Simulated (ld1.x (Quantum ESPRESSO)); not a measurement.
## Bk: RRKJ pseudisation with PBEsol, scalar-relativistic reference atom.

berkelium (Bk), norm-conserving RRKJ (Kleinman–Bylander form), made with ld1.x (Quantum ESPRESSO) 7.5 (PBEsol, scalar-relativistic). Core [Xe] 4f14 5d10 6s2, reference 5f8 6p6 6d0 7s0 7p0 (charge +3). Waves: 7s (bound, empty): rc 1.55 bohr; 6p (bound): rc 2.30 bohr; 5f (bound): rc 0.90 bohr; 6d (bound, empty): rc 2.45 bohr. Local part: the d channel. Core correction: none.

All-electron outer shells of the reference configuration (PBEsol, scalar-relativistic, ld1.x):

| shell | level (eV) | outermost node (bohr) | outermost maximum (bohr) |
| --- | --- | --- | --- |
| 5d | -150.64 | 0.39 | 0.71 |
| 6s | -82.54 | 0.70 | 1.21 |
| 6p | -50.62 | 0.80 | 1.46 |
| 5f | -31.83 | 0.39 | 0.89 |
| 7s | -23.45 | 1.54 | 2.79 |
| 6d | -23.21 | 0.95 | 2.01 |
| 7p | -16.59 | 1.92 | 3.54 |

Task: Does the generator finish with these settings?

Result: No. ld1.x (Quantum ESPRESSO) 7.5 stopped with "compute_chi: n is too large": the Bessel-function wave could not be built (negative determinant in compute_phi), and the routine for χ then failed on it.

The calculation behind this lasted 0.23 s of wall time on one thread (processor not recorded).
